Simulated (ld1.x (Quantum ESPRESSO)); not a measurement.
**revPBE TM dataset for protactinium (Pa), scalar-relativistic all-electron reference.**

protactinium (Pa), norm-conserving Troullier–Martins (Kleinman–Bylander form), made with ld1.x (Quantum ESPRESSO) 7.5 (revPBE, scalar-relativistic). Core [Xe] 4f14 5d10, reference 5f2 6s2 6p6 6d1 7s1 7p0 (charge +1). Waves: 6s (bound): rc 2.70 bohr; 6p (bound): rc 1.90 bohr; 6d (bound): rc 3.80 bohr; 5f (bound): rc 1.40 bohr. Local part: all-electron potential smoothed inside 1.10 bohr (lloc = -1). Core correction: a·sin(br)/r model core inside 0.80 bohr.

Occupied shells without a wave of their own: 7s. They enter only through the test configuration that unscreens the potential, and ld1.x also counts them in the model core charge.

All-electron outer shells of the reference configuration (revPBE, scalar-relativistic, ld1.x):

| shell | level (eV) | outermost node (bohr) | outermost maximum (bohr) |
| --- | --- | --- | --- |
| 5p | -202.81 | 0.41 | 0.71 |
| 5d | -99.01 | 0.43 | 0.82 |
| 6s | -51.58 | 0.80 | 1.39 |
| 6p | -28.32 | 0.91 | 1.65 |
| 7s | -9.02 | 1.79 | 3.41 |
| 5f | -8.21 | 0.45 | 1.11 |
| 6d | -7.74 | 1.10 | 2.40 |
| 7p | -5.23 | 2.23 | 4.55 |

Problem. Is a potential produced?

Solution. No. ld1.x (Quantum ESPRESSO) 7.5 stopped with "run_pseudo: Errors in PS-KS equation": the pseudo-atom solver did not find the valence states with the expected number of nodes, which is the usual sign of a ghost state. Before that it printed "Warning: n=2, l=0 expected 1 nodes, found 2".

Cost: the calculation behind this lasted 0.91 s of wall time on one thread (processor not recorded).
